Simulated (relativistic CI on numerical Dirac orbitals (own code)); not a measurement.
# One change at a time: Db26+

Base calculation: Dirac-Coulomb-Breit CI, separate exchange-only KLI orbitals for each configuration, QED by a radiative potential, unscaled Slater integrals.

Configuration list (outside the closed core [Kr] 4d10 4f14): 5s²5p⁶5d¹⁰5f, 5s²5p⁶5d¹⁰6s, 5s²5p⁶5d¹⁰6p, 5s²5p⁶5d¹⁰5g, 5s²5p⁶5d⁹5f², 5s²5p⁶5d¹⁰6d, 5s²5p⁶5d⁹5f6s, 5s²5p⁶5d⁹5f5g, 5s²5p⁵5d¹⁰5f², 5s²5p⁶5d¹⁰7s, 5s²5p⁶5d¹⁰6f, 5s²5p⁶5d⁹5f6p, 5s²5p⁶5d¹⁰7p, 5s²5p⁶5d¹⁰6g, 5s²5p⁶5d¹⁰7d, 5s²5p⁵5d¹⁰5f5g, 5s5p⁶5d¹⁰5f², 5s²5p⁶5d¹⁰8s, 5s²5p⁶5d¹⁰8p, 5s²5p⁵5d¹⁰5f6s. Double excitations out of closed p, d and f shells are left out; levels of such configurations are missing from the list, as are those of other unlisted configurations, and high levels can miss mixing partners.

The lowest level and the first level of each name with at least 55 % of one term (blank where a level has no safe partner in the second run):

| Level | Base (cm⁻¹) | Shift (cm⁻¹) |
| --- | --- | --- |
| 5s²5p⁶5d¹⁰5f ²F°5/2 | 0 | 0 |
| 5s²5p⁶5d¹⁰6s ²S1/2 | 17751 | -4845 |
| 5s²5p⁶5d¹⁰5f ²F°7/2 | 42692 | -151 |
| 5s²5p⁶5d¹⁰6p ²P°1/2 | 359432 | -1392 |
| 5s²5p⁶5d¹⁰6p ²P°3/2 | 792734 | -1386 |
| 5s²5p⁶5d¹⁰6d ²D3/2 | 1293784 | -436 |
| 5s²5p⁶5d⁹5f² ⁴F3/2 | 1331132 | +302 |
| 5s²5p⁶5d⁹5f6s ⁴P°1/2 | 1351098 | -4624 |
| 5s²5p⁶5d⁹5f6s ⁴P°3/2 | 1367800 | -4641 |
| 5s²5p⁶5d¹⁰6d ²D5/2 | 1370193 | -561 |
| 5s²5p⁶5d⁹5f6s ²P°1/2 | 1380593 | -4628 |
| 5s²5p⁶5d⁹5f² ⁴P1/2 | 1386702 | +288 |
| 5s²5p⁶5d⁹5f² ⁴K15/2 | 1388481 | +172 |
| 5s²5p⁶5d⁹5f² ⁴K17/2 | 1403296 | +142 |
| 5s²5p⁶5d⁹5f² ²D3/2 | 1415014 | +178 |
| 5s²5p⁶5d⁹5f6s ⁴H°13/2 | 1420791 | -4775 |
| 5s²5p⁶5d⁹5f² ²L17/2 | 1433769 | +53 |
| 5s²5p⁶5d⁹5f6s ²H°11/2 | 1439874 | -4770 |
| 5s²5p⁶5d⁹5f² ⁴I15/2 | 1440721 | +95 |
| 5s²5p⁶5d⁹5f² ²I13/2 | 1440913 | +53 |

At this charge transitions that keep the count of f electrons are usually good to a few per cent. Terms inside the open d or f shell come out 10 to 20 % too wide with unscaled integrals. Levels that differ in their count of f electrons can be misplaced by several ten thousand cm⁻¹, since the correlation energy of f electrons is missing or only estimated; rates across such gaps can be off by orders of magnitude.

(1) One thing was changed in a second run, which moved the levels as shown. Which?
A. QED terms removed
B. Breit term removed
C. configuration mixing switched off
D. P86 correlation estimate

Results:

(1) A. QED terms removed. QED shifts follow the density of s (and p1/2) electrons at the nucleus, so configurations move by their count of such electrons; where none moves, the smaller shifts of p3/2 electrons and of j = l + 1/2 against j = l − 1/2 set the pattern.

LS names give the leading component of a level, which can be under half, so a name can repeat, a term be missing and a line seem to break the LS rules.

Time and hardware: of two timed runs behind this, the shorter took 2 s of wall time and the longer 2.5 s, on one thread of Arm Neoverse V1. The hosts were shared with other jobs.
